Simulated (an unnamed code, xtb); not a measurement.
## Isomers of C6H6F2 in order of energy

11 gas-phase structures of C6H6F2, from a drawn sample of its isomers (lower ones may exist). Each was relaxed with GFN2-xTB:

A. `FC1=CC[C@@H](F)C=C1`, a singlet
B. `FC1=C[C@@H](F)CC=C1`, a singlet
C. `F[C@@H]1C=CC=C[C@H]1F`, a singlet
D. `FC1=CCCC=C1F`, a singlet
E. `FC1=CC=C(F)CC1`, a singlet
F. `FC1=C(F)CCC=C1`, a singlet
G. `FC1=CCCC(F)=C1`, a singlet
H. `FC1=CC=CC[C@@H]1F`, a singlet
I. `FC1=CC=C[C@@H](F)C1`, a singlet
J. `FC1(F)C=CC=CC1`, a singlet
K. `F[C@@H]1C=CC=C[C@@H]1F`, a singlet

Q: Make a reasoned guess at their ranking by r2SCAN-D4/def2-SVP single-point energy.

A: Calculated order at r2SCAN-D4/def2-SVP: J (0.000), E (0.219), G (0.247), I (0.302), B (0.314), H (0.376), A (0.392), D (0.460), F (0.478), C (0.610), K (0.639) eV. Less than 1 kcal/mol parts E and G; I and B; H and A; D and F; C and K, so the order within those pairs means little.

Energies above the lowest of each column, in eV; the last columns are at B3LYP/def2-SVP geometries and were run for some of them only (a dash: not run or not comparable):

```json
{"structure": "J", "GFN2-xTB": "0.119", "HF/STO-3G": "0.235", "r2SCAN-D4/def2-SVP": "0.000", "B3LYP/def2-SVP": "0.000", "CCSD(T)/def2-SVP + ΔMP2/def2-TZVPP": "0.000"}
{"structure": "E", "GFN2-xTB": "0.000", "HF/STO-3G": "0.000", "r2SCAN-D4/def2-SVP": "0.219", "B3LYP/def2-SVP": "0.246", "CCSD(T)/def2-SVP + ΔMP2/def2-TZVPP": "0.366"}
{"structure": "G", "GFN2-xTB": "0.048", "HF/STO-3G": "0.046", "r2SCAN-D4/def2-SVP": "0.247", "B3LYP/def2-SVP": "0.276", "CCSD(T)/def2-SVP + ΔMP2/def2-TZVPP": "0.384"}
{"structure": "I", "GFN2-xTB": "0.167", "HF/STO-3G": "0.319", "r2SCAN-D4/def2-SVP": "0.302", "B3LYP/def2-SVP": "0.317", "CCSD(T)/def2-SVP + ΔMP2/def2-TZVPP": "0.341"}
{"structure": "B", "GFN2-xTB": "0.188", "HF/STO-3G": "0.368", "r2SCAN-D4/def2-SVP": "0.314", "B3LYP/def2-SVP": "0.328", "CCSD(T)/def2-SVP + ΔMP2/def2-TZVPP": "0.338"}
{"structure": "H", "GFN2-xTB": "0.229", "HF/STO-3G": "0.361", "r2SCAN-D4/def2-SVP": "0.376", "B3LYP/def2-SVP": "0.378", "CCSD(T)/def2-SVP + ΔMP2/def2-TZVPP": "0.404"}
{"structure": "A", "GFN2-xTB": "0.219", "HF/STO-3G": "0.400", "r2SCAN-D4/def2-SVP": "0.392", "B3LYP/def2-SVP": "–", "CCSD(T)/def2-SVP + ΔMP2/def2-TZVPP": "–"}
{"structure": "D", "GFN2-xTB": "0.261", "HF/STO-3G": "0.200", "r2SCAN-D4/def2-SVP": "0.460", "B3LYP/def2-SVP": "–", "CCSD(T)/def2-SVP + ΔMP2/def2-TZVPP": "–"}
{"structure": "F", "GFN2-xTB": "0.238", "HF/STO-3G": "0.189", "r2SCAN-D4/def2-SVP": "0.478", "B3LYP/def2-SVP": "–", "CCSD(T)/def2-SVP + ΔMP2/def2-TZVPP": "–"}
{"structure": "C", "GFN2-xTB": "0.412", "HF/STO-3G": "0.702", "r2SCAN-D4/def2-SVP": "0.610", "B3LYP/def2-SVP": "–", "CCSD(T)/def2-SVP + ΔMP2/def2-TZVPP": "–"}
{"structure": "K", "GFN2-xTB": "0.539", "HF/STO-3G": "0.772", "r2SCAN-D4/def2-SVP": "0.639", "B3LYP/def2-SVP": "–", "CCSD(T)/def2-SVP + ΔMP2/def2-TZVPP": "–"}
```

CCSD(T)/def2-SVP + ΔMP2/def2-TZVPP puts J lowest of those it was run on; GFN2-xTB picks E, HF/STO-3G picks E. CCSD(T)/def2-SVP + ΔMP2/def2-TZVPP orders those it was run on as J (0.000), B (0.338), I (0.341), E (0.366), G (0.384), H (0.404) eV. Less than 1 kcal/mol parts B and I; I and E; E and G; G and H, so the order within those pairs means little. Flexible structures stand in one conformer each, not always the lowest. Frequencies (GFN2-xTB) were run for B, E, G, H, I, J alone. ΔMP2 is the change of the MP2 energy from the smaller to the larger basis.

Over these structures GFN2-xTB departs from r2SCAN-D4/def2-SVP by 0.063 eV on average once a common shift is removed. The r2SCAN-D4/def2-SVP energy: about 7.5 s on a shared host (unnamed code).

Hardware used for the timed runs behind this: 2 threads of AMD EPYC (Zen 3). The machines were shared with other jobs. The unnamed code was a development build.
